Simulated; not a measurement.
Polarisability of the chromium ion Cr+, [Ar] 3d5, at imaginary frequency. All-electron calculation, non-relativistic Kohn-Sham, exchange-only LDA, spin-polarised, spherical densities, point nucleus; open shells are filled with parallel spins first. Program: a radial shooting solver on a logarithmic mesh with Libxc functionals. Response by self-consistent Sternheimer equations with the Hartree and adiabatic exchange-only LDA kernel.

| w (hartree) | alpha1(iw) (bohr^3) |
|---|---|
| 0.00266 | 16.16 |
| 0.0143 | 16.09 |
| 0.0360 | 15.70 |
| 0.0697 | 14.62 |
| 0.118 | 12.67 |
| 0.186 | 10.22 |
| 0.280 | 7.921 |
| 0.413 | 6.014 |
| 0.605 | 4.453 |
| 0.892 | 3.159 |
| 1.35 | 2.090 |
| 2.12 | 1.231 |
| 3.59 | 0.5981 |
| 6.94 | 0.2135 |
| 17.5 | 0.04493 |

Static values: alpha1 = 16.16 bohr^3 (2.395 angstrom^3; uncoupled 20.13). C6 = 61.91, triple-dipole C9 = 630.1 atomic units. One-pole (London) frequency 4 C6 / (3 alpha1^2) = 0.316 hartree, against 0.379 for minus the highest occupied eigenvalue. The dipole shielding factor is 0.959, as the force sum rule N/Z = 0.958 demands.

The calculation behind this took 0.62 s on one thread (processor not recorded).
